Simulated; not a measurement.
One start relaxed at several levels (unnamed code in def2-TZVP; PBE unrestricted, r2SCAN unrestricted, B3LYP (VWN5) unrestricted, PBE0 unrestricted): [C2H7Si]+, multiplicity 1.

```xyz
10

C     -1.6074     0.1970     0.1600
Si    -0.0111    -0.6757    -0.1625
C      1.6334     0.1756    -0.0946
H     -1.8117     1.0100    -0.5371
H     -2.4666    -0.4562     0.1391
H     -1.6709     0.7136     1.1466
H     -0.0354    -2.0786    -0.4387
H      1.9920     0.4111    -1.0642
H      2.4017    -0.4311     0.4325
H      1.5759     1.1344     0.4189
```
Charge +1, spin multiplicity 1.

Saddle points are followed down their imaginary modes. Bonds are judged by distance (1.2 times the sum of covalent radii, 1.32 for bridging hydrogen, 1.5 where pieces are held stiffly; atoms across a flat four-ring of two O, N, S or halogen bridges, and doubly bridged s-block atoms, are not joined).

```tsv
level	first stationary point	lowering from it (kcal/mol)	final structure	point group	C–Si bonds (Å)	C–H bonds (Å)	Si–H bonds (Å)	lowest mode (cm⁻¹)	rough cost (core-s, shared machine)
PBE	minimum	0.0	same bonds	C2v	1.824	1.097 to 1.106	1.487	44	300
r2SCAN	first-order saddle, 70i cm⁻¹	0.2	same bonds	C2	1.812	1.090 to 1.099	1.475	34	800
B3LYP (VWN5)	minimum	0.0	same bonds	C2v	1.822	1.089 to 1.098	1.472	39	500
PBE0	minimum	0.0	same bonds	C2v	?	1.090 to 1.099	?	32	500
```

**Question.** Estimate the withheld PBE0 entries.

**Answer.** 
- PBE0, C–Si bonds (Å): 1.814
- PBE0, Si–H bonds (Å): 1.476

No other multiplicity that converged ends lower. At the end point <S²> = 0.00.
